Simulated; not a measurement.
`CB/C=C/[SiH3]` + `C=CC(=O)Cl` → `B/C=C/[SiH3]` + `C=C(C)C(=O)Cl`  (formal exchange of groups at a B–C bond)

Gas-phase electronic energies from the program, PBE0-D4/def2-TZVP geometries. CBS: MP2 limit from def2 TZ/QZ plus the TZ coupled-cluster correction, frozen cores. Double bonds are as drawn, so ΔE can hold a change between cis and trans. DFT in def2-TZVPP. Each species was taken in one conformer, which may not be the lowest.

```json
{"level": "PBE-D4", "ΔE (kcal/mol)": "9.6", "difference from CCSD(T)/CBS": "0.8"}
{"level": "ωB97X-V", "ΔE (kcal/mol)": "8.7", "difference from CCSD(T)/CBS": "-0.1"}
{"level": "B2PLYP", "ΔE (kcal/mol)": "9.3", "difference from CCSD(T)/CBS": "0.5"}
{"level": "r2SCAN", "ΔE (kcal/mol)": "9.8", "difference from CCSD(T)/CBS": "1.0"}
{"level": "HF/def2-TZVPP", "ΔE (kcal/mol)": "9.3", "difference from CCSD(T)/CBS": "0.5"}
{"level": "SCS-MP2/def2-TZVPP", "ΔE (kcal/mol)": "7.9", "difference from CCSD(T)/CBS": "-0.9"}
{"level": "CCSD(T)/def2-TZVPP", "ΔE (kcal/mol)": "8.6", "difference from CCSD(T)/CBS": "-0.2"}
{"level": "HF/def2-QZVPP", "ΔE (kcal/mol)": "9.4", "difference from CCSD(T)/CBS": "0.6"}
{"level": "HF/CBS(def2)", "ΔE (kcal/mol)": "9.4", "difference from CCSD(T)/CBS": "0.6"}
{"level": "CCSD/CBS(def2)", "ΔE (kcal/mol)": "9.1", "difference from CCSD(T)/CBS": "0.3"}
{"level": "CCSD(T)/CBS", "ΔE (kcal/mol)": "8.8", "difference from CCSD(T)/CBS": "0"}
```

Largest T1 diagnostic among the species: 0.015.

The D4 term adds −0.7 kcal/mol with B3LYP and −0.4 kcal/mol with PBE0; it sums over pairs of atoms, weighted by their polarisabilities, and B3LYP, whose exchange is more repulsive, gets the larger term. In def2-TZVPP, CCSD(T) changes the Hartree–Fock value by −0.8 kcal/mol (the triples alone add −0.3 kcal/mol) and MP2 changes it by −1.3 kcal/mol.

B3LYP here is the variant with VWN-RPA as its local correlation; programs differ in this.

CCSD(T)/CBS has its own doubt, a few kJ/mol and more with outer-core shells, so smaller differences from it don't rank the levels.

Wall-clock times of runs on species here (8 to 14 atoms): PBE-D4/def2-TZVPP single point (4 runs), 1.7 to 4.2 s each; PBE0-D4/def2-TZVPP single point (4 runs), 2 to 6 s each; wB97X-V/def2-TZVPP single point (4 runs), 5.5 to 13 s each; PBE0-D4/def2-TZVP relaxation (4 runs), 20 to 59 s each; PBE0-D4/def2-TZVP vibrational analysis (3 runs), 75 s to 3.2 min each; CCSD(T)/def2-TZVPP single point (4 runs), 62 s to 7.1 min each. They ran on 2 to 4 threads of Arm Neoverse V1 or Arm Neoverse V2. The hosts were shared, so the times are rough. The program was a development build.
